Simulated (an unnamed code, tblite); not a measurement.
Forces on Cu(C2H4)Br (C₂H₄BrCu) at its PBE0-D4/def2-SVP geometry. Total charge 0; singlet.

The xTB rows come from tblite.

GFN1-xTB (tblite), largest force 1.05 eV/Å:

```xyz
8
positions Å, forces eV/Å
Cu   -0.571   -0.811   -0.716   -0.490   -0.696   -0.614
C     0.271    0.950   -0.070    0.012    0.046   -0.005
C     0.397   -0.002    0.907    0.019   -0.002    0.044
H     1.082    1.149   -0.779   -0.214    0.061    0.346
H    -0.556    1.668   -0.061    0.381   -0.128    0.085
H    -0.325   -0.074    1.727    0.347    0.129   -0.178
H     1.312   -0.594    1.010   -0.247    0.318    0.082
Br   -1.609   -2.286   -2.018    0.191    0.272    0.239
```

GFN2-xTB (tblite), largest force 0.47 eV/Å:

```
Cu -0.116 -0.165 -0.145
C -0.119 -0.202 -0.124
C -0.126 -0.145 -0.182
H -0.282 0.018 0.376
H 0.417 -0.204 0.069
H 0.375 0.115 -0.258
H -0.324 0.337 0.048
Br 0.173 0.246 0.217
```

PBE0-D4/def2-TZVP (unnamed code), largest force 0.34 eV/Å:

```
Cu 0.012 0.017 0.015
C 0.030 0.002 0.068
C 0.022 0.072 -0.003
H -0.248 -0.081 0.213
H 0.240 -0.235 -0.001
H 0.206 0.022 -0.265
H -0.282 0.176 -0.051
Br 0.019 0.027 0.023
```

Wall time with 8 atoms in the input: PBE0-D4/def2-TZVP single point in the unnamed code, 4.6 s on 4 threads, on Arm Neoverse V1. Time covers all that its run computed. The hosts were shared, so the times are rough. The unnamed code was a development build.
